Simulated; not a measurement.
Reaction (redistribution): `C[SiH]([SiH3])[SbH2]` + `[SiH3]C(Cl)[TeH]` → `[SiH3]C([SiH3])[TeH]` + `C[SiH](Cl)[SbH2]`

Computed with an electronic-structure code on PBE0-D4/def2-TZVP structures; ΔE is electronic, products minus reactants. CCSD(T)/CBS is the MP2 limit (def2-TZVPP, def2-QZVPP) plus CCSD(T) − MP2 in def2-TZVPP, frozen cores. DFT in def2-TZVPP. B3LYP here is the variant with VWN-RPA as its local correlation; programs differ in this. def2 core potentials past Kr. For Sb, Te outer-core shells are correlated without core-valence functions, which leaves a few kJ/mol of doubt a bond.

Question: Is it downhill or uphill in electronic energy at CCSD(T)/CBS, and by how much? (An estimate is asked.)

Answer: the program gave: Downhill: ΔE = -43.0 kcal/mol.

Question: What do these levels give: PBE0-D4, B3LYP-D4, ωB97X-V, ωB97M-V, HF/def2-TZVPP, SCS-MP2/def2-TZVPP? (Estimate.)

Answer: Computed: PBE0-D4 -40.3, B3LYP-D4 -41.0, ωB97X-V -42.1, ωB97M-V -44.2, HF/def2-TZVPP -45.7, SCS-MP2/def2-TZVPP -44.2 kcal/mol.

Largest T1 diagnostic among the species: 0.013.

From PBE to PBE0 (25 % exact exchange), in def2-TZVPP and without D4, ΔE moves by −2.8 kcal/mol.

Wall-clock times of runs on species here (9 to 13 atoms): PBE0-D4/def2-TZVPP single point (4 runs), 3.4 to 8 s each; CCSD(T)/def2-TZVPP single point (4 runs), 2.7 to 10 min each. They ran on 4 threads of Arm Neoverse N1 or Arm Neoverse V1. The hosts were shared with other jobs. The program was a development build.
